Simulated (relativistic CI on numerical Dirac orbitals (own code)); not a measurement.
## Electric-dipole transitions in Ra⁴⁶⁺

Computed by Dirac-Coulomb-Breit CI, orbitals from a KLI potential per configuration, model QED (radiative potential, 1s self-energy scaled to tabulated hydrogen-like ionisation energies), unscaled Slater integrals (own radial code, finite nucleus).

Configuration list (outside the closed core [Ar] 3d10): 4s²4p⁶4d⁶, 4s²4p⁶4d⁵4f, 4s²4p⁵4d⁷, 4s²4p⁵4d⁶4f, 4s4p⁶4d⁷, 4s4p⁶4d⁶4f, 4s²4p⁶4d⁵5s, 4s²4p⁶4d⁴4f5s, 4s²4p⁶4d⁵5d, 4s4p⁶4d⁶5s, 4s²4p⁶4d⁵6s, 4p⁶4d⁸, 4p⁵4d⁹, 4p⁵4d⁸4f, 4s²4p⁶4d⁴5s², 4s²4p⁶4d³4f5s², 4s²4p⁵4d⁴4f5s², 4s4p⁶4d⁴4f5s². Double excitations out of closed p, d and f shells are left out; levels of such configurations are missing from the list, as are those of other unlisted configurations, and high levels can miss mixing partners.

```csv
λ vac (Å),Lower,Upper,A (s⁻¹),E lower (Ry),E upper (Ry)
35.133,4s²4p⁶4d⁶ ⁵D3 [4],4s²4p⁶4d⁵4f ⁵D°2 [372],4.70e+12,2.9760,28.9138
35.206,4s²4p⁶4d⁶ ³P2 [2],4s²4p⁶4d⁵4f ³P°1 [229],5.99e+12,0.3075,26.1913
35.223,4s²4p⁶4d⁶ ³F4 [1],4s²4p⁶4d⁵4f ³F°4 [211],5.98e+12,0.0000,25.8716
35.287,4s²4p⁶4d⁶ ³F4 [1],4s²4p⁶4d⁵4f ³D°3 [208],5.14e+12,0.0000,25.8247
35.313,4s²4p⁶4d⁶ ³P2 [2],4s²4p⁶4d⁵4f ³D°3 [224],4.94e+12,0.3075,26.1126
35.327,4s²4p⁶4d⁶ ⁵D4 [5],4s²4p⁶4d⁵4f ³F°3 [365],2.90e+12,3.0192,28.8144
35.387,4s²4p⁶4d⁶ ³P2 [2],4s²4p⁶4d⁵4f ³D°2 [221],5.21e+12,0.3075,26.0586
35.400,4s²4p⁶4d⁶ ³G5 [7],4s²4p⁶4d⁵4f ³H°6 [384],3.10e+12,3.3367,29.0784
35.402,4s²4p⁶4d⁶ ³F4 [1],4s²4p⁶4d⁵4f ³I°5 [205],1.60e+12,0.0000,25.7406
35.405,4s²4p⁶4d⁶ ³H6 [8],4s²4p⁶4d⁵4f ³H°6 [384],2.59e+12,3.3400,29.0784
35.409,4s²4p⁶4d⁶ ³G5 [7],4s²4p⁶4d⁵4f ³G°5 [383],1.57e+12,3.3367,29.0720
35.447,4s²4p⁶4d⁶ ³G5 [7],4s²4p⁶4d⁵4f ³F°4 [381],2.62e+12,3.3367,29.0447
35.470,4s²4p⁶4d⁶ ³F4 [1],4s²4p⁶4d⁵4f ³G°5 [203],3.71e+12,0.0000,25.6915
35.473,4s²4p⁶4d⁶ ³H6 [8],4s²4p⁶4d⁵4f ³I°7 [377],5.41e+12,3.3400,29.0287
35.485,4s²4p⁶4d⁶ ⁵D4 [5],4s²4p⁶4d⁵4f ³G°4 [361],1.59e+12,3.0192,28.6994
35.496,4s²4p⁶4d⁶ ³G5 [7],4s²4p⁶4d⁵4f ³G°5 [376],2.29e+12,3.3367,29.0091
35.609,4s²4p⁶4d⁶ ³D3 [10],4s²4p⁶4d⁵4f ³G°4 [392],4.36e+12,3.6852,29.2760
35.646,4s²4p⁶4d⁶ ⁵D4 [5],4s²4p⁶4d⁵4f ⁵F°5 [359],3.39e+12,3.0192,28.5837
35.891,4s²4p⁶4d⁶ ³G5 [7],4s²4p⁶4d⁵4f ³H°6 [362],2.13e+12,3.3367,28.7263
35.896,4s²4p⁶4d⁶ ³H6 [8],4s²4p⁶4d⁵4f ³H°6 [362],2.76e+12,3.3400,28.7263
```

Terms are leading LS components. Brackets give the number of a level in order of energy, since labels repeat. The list gives strong lines, with weight on those to low levels, without lines whose two gauges differ by over a factor of 2.5, among the lowest 400 of 8057 levels, so that lines to higher ones, which can be the strongest, are missing. Levels whose partners in the same complex of configurations lie outside the list can be far off, and so can their lines. Rates are taken at the computed energies, electric ones in the length gauge.

At this charge energies of transitions that change n are usually good to better than 1 %, and those within a shell (Δn = 0) to a few per cent.

LS names give the leading component of a level, which can be under half, so a name can repeat, a term be missing and a line seem to break the LS rules.

The run behind this took 9.8 s on one thread of Arm Neoverse V2. The host was shared with other jobs.
